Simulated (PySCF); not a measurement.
Someone meant to run HF/def2-SV(P) run with PySCF on H2Si (SMILES [SiH2]), triplet, geometry from GFN2-xTB.

PySCF was given this input:
```python
from pyscf import gto, scf

mol = gto.Mole()
mol.atom = '''
    Si   -0.001662    0.085384    0.004957
    H    -1.257618   -0.625119    0.012335
    H     1.280882   -0.570254   -0.081733
'''
mol.basis = 'def2-sv(p)'
mol.charge = 0
mol.spin = 4
mol.verbose = 3
mol.build()

mf = scf.UHF(mol)
mf.kernel()
```

Output, abridged:

```
converged SCF energy = -289.609014983982  <S^2> = 6.005539  2S+1 = 5.0022151
```

### Question
What went wrong, and how is it mended?

### Answer
The spin was typed as 4, another state of the same parity. The run ends without an error, but with the wrong result: -289.60901 Eh against -289.91247 Eh for the correct input (190.4 kcal/mol). Signs: electrons (alpha, beta) 10, 6 in place of 9, 7; <S^2> 6.01 in place of 2.01. Mend: spin=2.
```diff
 mol.charge = 0
-mol.spin = 4
+mol.spin = 2
 mol.build()
```
